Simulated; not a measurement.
Reaction (redistribution): `CB(N)Br` + `O[Si](Cl)(Cl)Cl` → `CB(Cl)Br` + `N[Si](O)(Cl)Cl`

Isolated molecules relaxed with PBE0-D4/def2-TZVP; ΔE leaves out vibrations. CCSD(T)/CBS adds triple-zeta CCSD(T) − MP2 to the extrapolated MP2 energy (def2 sets, frozen cores). This one scheme is used for every species. DFT in def2-TZVPP. B3LYP here is the variant with VWN-RPA as its local correlation; programs differ in this. For Br outer-core shells are correlated without core-valence functions, which leaves a few kJ/mol of doubt a bond. Scalar relativity is left out up to krypton. One conformer a species, not always the lowest.

```json
{"level": "PBE-D4", "ΔE (eV)": "0.72"}
{"level": "PBE0-D4", "ΔE (eV)": "0.73"}
{"level": "ωB97X-V", "ΔE (eV)": "0.71"}
{"level": "r2SCAN", "ΔE (eV)": "0.71"}
{"level": "PBE0", "ΔE (eV)": "0.73"}
{"level": "B3LYP", "ΔE (eV)": "0.73"}
{"level": "HF/def2-TZVPP", "ΔE (eV)": "0.72"}
{"level": "CCSD/CBS(def2)", "ΔE (eV)": "0.71"}
```

Task: What does CCSD(T)/CBS give? (Estimate.)

Result: The calculation gave: +0.70 eV. The listed levels differ from it by 0.02, 0.03, 0.01, 0.01, 0.03, 0.03, 0.02, 0.01 eV.

Largest T1 diagnostic among the species: 0.010.

CCSD(T)/CBS has its own doubt, a few kJ/mol and more with outer-core shells, so smaller differences from it don't rank the levels.

Wall times of runs on species here (6 to 9 atoms): PBE-D4/def2-TZVPP single point (4 runs), 1.6 to 4.1 s each; PBE0-D4/def2-TZVP vibrational analysis (3 runs), 79 s to 3.1 min each. They ran on 2 to 4 threads of AMD EPYC 7B13 or AMD EPYC 7R13 (where recorded). Some hosts were shared with other jobs. The program was a development build.
